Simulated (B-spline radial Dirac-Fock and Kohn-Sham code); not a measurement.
Level of theory: relativistic Hartree-Fock (Dirac-Fock) wave functions, averaged over the configuration; a radial atomic solver.

Q: This computed X-ray form factor belongs to an atom or ion in its tabulated ground configuration. Which?

```csv
sin θ/λ (Å⁻¹),f₀
0.07,14.983
0.11,14.957
0.41,14.428
0.64,13.673
1,12.118
1.97,8.048
3.1,5.569
3.88,4.467
6.09,2.232
```

A: Ba⁴¹⁺, with 15 electrons in [Ne] 3s2 3p3. f₀ tends to the number of electrons as s goes to zero, which the first rows give only roughly, and the rate of fall reflects the nuclear charge, 56.

Q: This computed X-ray form factor belongs to an atom or ion in its tabulated ground configuration. Which?

| sin θ/λ (Å⁻¹) | f₀ |
| --- | --- |
| 0.06 | 21.993 |
| 0.1 | 21.980 |
| 0.21 | 21.910 |
| 0.26 | 21.863 |
| 0.71 | 21.006 |
| 0.87 | 20.532 |
| 1.3 | 18.915 |
| 2.91 | 11.563 |
| 3.55 | 9.324 |

A: Pu⁷²⁺, with 22 electrons in [Ar] 3d4. f₀ tends to the number of electrons as s goes to zero, which the first rows give only roughly, and the rate of fall reflects the nuclear charge, 94.

Q: This computed X-ray form factor belongs to an atom or ion in its tabulated ground configuration. Which?

| sin θ/λ (Å⁻¹) | f₀ |
| --- | --- |
| 0.05 | 78.705 |
| 0.07 | 78.424 |
| 0.09 | 78.052 |
| 0.23 | 73.240 |
| 0.41 | 63.550 |
| 0.5 | 58.380 |
| 0.6 | 52.969 |
| 0.73 | 46.826 |
| 1.87 | 20.469 |

A: Cm¹⁷⁺, with 79 electrons in [Xe] 4f14 5d10 6s1. f₀ tends to the number of electrons as s goes to zero, which the first rows give only roughly, and the rate of fall reflects the nuclear charge, 96.

Q: This computed X-ray form factor belongs to an atom or ion in its tabulated ground configuration. Which?

| sin θ/λ (Å⁻¹) | f₀ |
| --- | --- |
| 0.12 | 44.742 |
| 0.14 | 44.650 |
| 0.24 | 43.983 |
| 0.29 | 43.527 |
| 0.35 | 42.880 |
| 0.5 | 40.840 |
| 0.85 | 34.553 |
| 1.45 | 23.815 |
| 1.74 | 20.138 |

A: Pa⁴⁶⁺, with 45 electrons in [Kr] 4d9. f₀ tends to the number of electrons as s goes to zero, which the first rows give only roughly, and the rate of fall reflects the nuclear charge, 91.
